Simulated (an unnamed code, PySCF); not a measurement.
dithiopyranylidene (C₁₀H₈S₂), SMILES C1=CC(=C2C=CSC=C2)C=CS1.

The structure is a stationary point at B3LYP-D3(BJ)/def2-SVP.

Vertical ionisation energy (IE) and electron affinity (EA) in eV. Rows of orbital energies are one-electron estimates. Where ΔSCF, EOM or ADC give a negative EA the extra electron is unbound and the value depends on the basis.

| level | IE | EA |
|---|---|---|
| −ε(HOMO), −ε(LUMO), HF/def2-SVP (PySCF) | 6.15 | -1.79 |
| −ε(HOMO), −ε(LUMO), PBE/def2-SVP (PySCF) | 3.82 | 1.90 |
| ΔSCF, PBE0/def2-SVPD (unnamed code), final states of multiplicity 2 and 2 | … | … |
| ΔSCF, PBE/def2-SVPD (unnamed code), final states of multiplicity 2 and 2 | 6.11 | 0.02 |

Question: What belongs in the gaps? (Estimate from the structure and the level; the computed values follow.)

Answer: 
- ΔSCF, PBE0/def2-SVPD (unnamed code), final states of multiplicity 2 and 2, IE: 6.19
- ΔSCF, PBE0/def2-SVPD (unnamed code), final states of multiplicity 2 and 2, EA: 0.08

Question: What vertical singlet–triplet gap does ΔSCF give with PBE0/def2-SVPD (unnamed code) and with PBE/def2-SVPD (unnamed code)? (Estimate from the structure and the level; the computed values follow.)

Answer: 1.53 and 1.59 eV (triplet above singlet where positive).
